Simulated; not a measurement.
At1.5+, 83.5 electrons, occupied as [Xe] 4f14 5d(up 5, down 4.5) 6s2 6p4 (fractional occupations, a model configuration).

Method: scalar-relativistic Kohn-Sham, PBEsol, spin-polarised, spherical densities, point nucleus; open shells are filled with parallel spins first (spin-orbit coupling, left out, can overturn this in heavy ions); computed with a radial shooting solver on a logarithmic mesh with Libxc functionals.

Energy parts (hartree):
total: -22860.6762
kinetic: 26133.7118
electron-nucleus: -57254.9746
Hartree: 8665.2113
exchange-correlation: -404.6247

Orbitals (lengths in bohr, moments of r in powers of bohr; r(90%) holds 90 % of the orbital's charge):
orbital  occ.  eigenvalue (hartree)  r(90%)       <r^4>
1s up       1             -3525.370  0.0281   2.949e-07
1s down     1             -3525.368  0.0281   2.949e-07
2s up       1             -639.6516   0.100  0.00004192
2s down     1             -639.6484   0.100  0.00004192
2p up       3             -543.9924  0.0961  0.00003571
2p down     3             -543.9891  0.0961  0.00003571
3s up       1             -156.5477   0.243    0.001495
3s down     1             -156.5455   0.243    0.001495
3p up       3             -129.4208   0.252    0.001699
3p down     3             -129.4184   0.252    0.001699
3d up       5             -103.0599   0.237    0.001305
3d down     5             -103.0569   0.237    0.001305
4s up       1             -37.34846   0.520     0.03184
4s down     1             -37.34438   0.520     0.03184
4p up       3             -28.46704   0.562     0.04315
4p down     3             -28.46294   0.562     0.04314
4d up       5             -18.59494   0.604     0.05661
4d down     5             -18.59025   0.604     0.05657
4f up       7              -7.79181   0.657     0.08076
4f down     7              -7.78641   0.657     0.08059
5s up       1              -7.49052    1.12      0.6836
5s down     1              -7.47321    1.12      0.6824
5p up       3              -4.92042    1.28       1.173
5p down     3              -4.90123    1.28       1.167
5d up       5              -2.06696    1.65       3.217
5d down   4.5              -2.04234    1.64       3.149
6s up       1              -1.25992    2.70       22.91
6s down     1              -1.20893    2.69       22.77
6p up       3              -0.73802    3.41       58.49
6p down     1              -0.68314    3.46       61.91

The highest occupied level is 6p down at -18.589 eV. The density falls to 0.001 e/bohr^3 at r = 4.16 bohr. Spin moment in Bohr magnetons: 2.5.

Cost: the calculation behind this needed 0.44 s on one thread (processor not recorded).
